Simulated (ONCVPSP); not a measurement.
**How hard is this S ONCV potential?**

```
Element                 : S (Z = 16)
Generator               : ONCVPSP 4.0.1
Type                    : optimised norm-conserving Vanderbilt (ONCV)
Functional              : PBE
Relativity              : scalar-relativistic
Frozen core             : [Ne]
Valence charge          : 6
Reference configuration : 3s2 3p4
Partial waves           : 3s: rc 1.30 bohr, ncon 4, nbas 9, qcut 4.6 1/bohr, 2 projectors, debl 2.1 Ha; 3p: rc 1.30 bohr, ncon 4, nbas 8, qcut 6 1/bohr, local
Local potential         : the p channel
Core correction         : Teter function, fcfact 3, rcfact 1.65
```

Problem. For each optimised wave give the share of its norm inside rc, the residual kinetic energy above qcut (Ha) and the cutoffs (Ha) for errors of 10, 1, 0.1 and 0.01 mHa per electron.

Solution.

```
         wave  norm inside rc  residual KE  10 mHa  1 mHa  0.1 mHa  0.01 mHa
           3s           0.287      3.1e-03     8.6   18.4     76.0     133.0
s projector 2           0.157      8.6e-03    10.3   72.8    177.4     207.6
           3p           0.184      9.7e-05     4.0    6.1     17.6     115.1
```

The occupied waves need 18 Ha and 76 Ha for 1 and 0.1 mHa. The cutoffs count occupied waves only; projector 2 of the s channel, the hardest unoccupied one, needs 73 Ha at the loose tolerance.

Run time: the ONCVPSP run behind this needed 3.1 s on one thread (processor not recorded).
